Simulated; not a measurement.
A set of 12 reactions (atomization), with CCSD(T)/CBS values in kJ/mol:

```csv
reaction,ΔE
`[OH][Ge]1([F])[CH2][O]1` → C• + F• + Ge• + 3 H• + 2 O•,2967.7
`N[SiH2][NH][GeH2][NH2]` → Ge• + 9 H• + 3 N• + Si•,4573.9
`[Cl][Al]1[CH2][SiH2]1` → Al• + C• + Cl• + 4 H• + Si•,2530.4
`FCC=C=[Se]` → 3 C• + F• + 3 H• + Se•,3172.2
`[F][Sn]([F])([Cl])[I]` → Cl• + 2 F• + I• + Sn•,1477.2
`Cl[Si](Cl)[SeH]`• → 2 Cl• + H• + Se• + Si•,1375.7
`C=NC[SiH3]` → 2 C• + 7 H• + N• + Si•,3924.2
`FC([SiH3])[SeH]` → C• + F• + 5 H• + Se• + Si•,2811.5
`[F][GeH2]`• → F• + Ge• + 2 H•,1027.8
`C[B]([GaH2])CO` → B• + 2 C• + Ga• + 8 H• + O•,4502.7
`N[SiH2][NH][AlH][F]` → Al• + F• + 6 H• + 2 N• + Si•,3842.4
`F[C]1=C[O][GeH2]1` → 2 C• + F• + Ge• + 3 H• + O•,2990.1
```

Computed with an electronic-structure code on PBE0-D4/def2-TZVP structures; ΔE is electronic, products minus reactants. CBS: MP2 limit from def2 TZ/QZ plus the TZ coupled-cluster correction, frozen cores. This one scheme is used for every species, atoms too. Functionals use def2-TZVPP. B3LYP here is the variant with VWN-RPA as its local correlation; programs differ in this. Open shells (•) are unrestricted, without spin–orbit coupling. Spin–orbit coupling would lower the free atoms: a little for Al, B, C, Cl, F, O, Si; clearly for Ga, Ge, Se; strongly for I, Sn. Elements past krypton have def2 core potentials. Bonds to Ga, Ge, I, Se, Sn are less sure, by a few kJ/mol each and by 10 to 20 or more in all where they break to atoms, as the def2 sets lack core-valence functions. Scalar relativity is left out up to krypton. Each species was taken in one conformer, which may not be the lowest. Close contacts that the SMILES don't draw, and that count in the energies: O···Ga 2.33 Å in `C[B]([GaH2])CO`.

(1) Give the mean, mean absolute and largest difference (level minus CCSD(T)/CBS, kJ/mol) for: PBE-D4, PBE0-D4, B3LYP-D4, ωB97X-V, ωB97M-V, r2SCAN, PBE0, B3LYP, MP2/def2-TZVPP, SCS-MP2/def2-TZVPP, CCSD(T)/def2-TZVPP, HF/def2-QZVPP, HF/CBS(def2), CCSD/CBS(def2). (Best estimate.)

The largest T1 diagnostic in the set is 0.018, for Al• (customary mark 0.045).

CCSD(T)/CBS is a level of theory with its own doubt, and the functionals carry their triple-zeta basis error, so these figures describe this set and don't rank the functionals.

Results:

(1) The program gave:
```csv
level,mean,mean absolute,largest
PBE-D4,50.2,50.6,148.9
PBE0-D4,-16.3,29.8,-69.4
B3LYP-D4,-18.5,22.9,-76.7
ωB97X-V,5.6,13.0,-27.6
ωB97M-V,-6.9,12.5,-53.2
r2SCAN,-2.2,23.1,-59.4
PBE0,-32.1,36.5,-88.2
B3LYP,-48.7,48.7,-105.9
MP2/def2-TZVPP,-31.5,39.9,-122.2
SCS-MP2/def2-TZVPP,-50.8,50.8,-77.8
CCSD(T)/def2-TZVPP,-87.7,87.7,-142.5
HF/def2-QZVPP,-877.9,877.9,-1443.8
HF/CBS(def2),-877.0,877.0,-1442.2
CCSD/CBS(def2),-52.5,52.5,-76.7
```

Wall times of runs on species here (4 to 14 atoms): PBE-D4/def2-TZVPP single point (12 runs), 1.4 to 8.5 s each on 2 to 4 threads, plus one NVIDIA H100 GPU for 2 of the runs; wB97X-V/def2-TZVPP single point (12 runs), 4.2 to 13 s each on 2 to 4 threads, plus one NVIDIA H100 GPU for 2 of the runs; MP2/def2-QZVPP single point (12 runs), 3.7 to 39 s each on 2 to 4 threads, plus one NVIDIA H100 GPU for 3 of the runs; PBE0-D4/def2-TZVP vibrational analysis (8 runs), 15 s to 3.7 min each on 2 to 4 threads, plus one NVIDIA H100 GPU for 2 of the runs. They ran on various AMD EPYC and Arm Neoverse processors (where recorded). Some hosts and some GPUs were shared, and the program was a development build.
